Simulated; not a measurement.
Reactions of `COC=C[SiH3]`.

Calculated with an electronic-structure code (gas phase, PBE0-D4/def2-TZVP geometries, no zero-point term in ΔE). CCSD(T)/CBS adds triple-zeta CCSD(T) − MP2 to the extrapolated MP2 energy (def2 sets, frozen cores). This one scheme is used for every species. Double bonds are as drawn, so ΔE can hold a change between cis and trans. Functionals use def2-TZVPP. Each species was taken in one conformer, which may not be the lowest.

```tsv
reaction	r2SCAN-D4 (kJ/mol)
`CO/C=C/[SiH3]` → `C1C[SiH2]CO1`	-53
`CO/C=C/[SiH3]` → `OCC1C[SiH2]1`	26
`CO/C=C/[SiH3]` + `COC(O)[SiH3]` → `OC([SiH3])O[SiH3]` + `C/C=C\OC`	-116
`CO/C=C/[SiH3]` + `N[SiH3]` → `N[SiH2]/C=C/[SiH3]` + CH₃OH	-23
```

(1) Give the CCSD(T)/CBS values in the same order. (Estimate.)

Largest T1 diagnostic: 0.013, for `CO/C=C/[SiH3]`.

Answers

(1) Computed: -55, 25, -119, -36 kJ/mol.

Wall times of runs on species here: CCSD(T)/def2-TZVPP single point (9 runs), 3.6 s to 14 min each. They ran on 2 to 4 threads of various AMD EPYC and Arm Neoverse processors (where recorded). Some shared hosts; development build.
